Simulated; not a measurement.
Values are calculated unless marked as measured or tabulated.
Task: Level of theory: Dirac Kohn-Sham, PBE, spin-unpolarised, spherical densities, finite nucleus; open shells fill j = l - 1/2 first; Fermi nuclear charge, rms radius of each element as measured or else 0.836 A^(1/3) + 0.57 fm (a radial shooting solver on a logarithmic mesh with Libxc functionals). Each species is in its NIST ground configuration. Rank Bi2+, Hg2+, Ta2+, Rn2+, Os2+, Re2+, Tl2+, Au2+, Po2+, Pb2+, Hf2+, W2+, Pt2+, Ir2+, At2+ by mean radius of the outermost orbital (bohr), largest first.

Result: Bi2+ 2.44, At2+ 2.44, Rn2+ 2.33, Po2+ 2.32, Tl2+ 2.28, Pb2+ 2.18, Hf2+ 2.09, Ta2+ 1.96, W2+ 1.86, Re2+ 1.82, Os2+ 1.73, Ir2+ 1.65, Pt2+ 1.58, Au2+ 1.52, Hg2+ 1.47.

Timing: 30 timed runs behind this needed 0.16 to 0.19 s of wall time each (median 0.17 s), on one thread (processor not recorded).
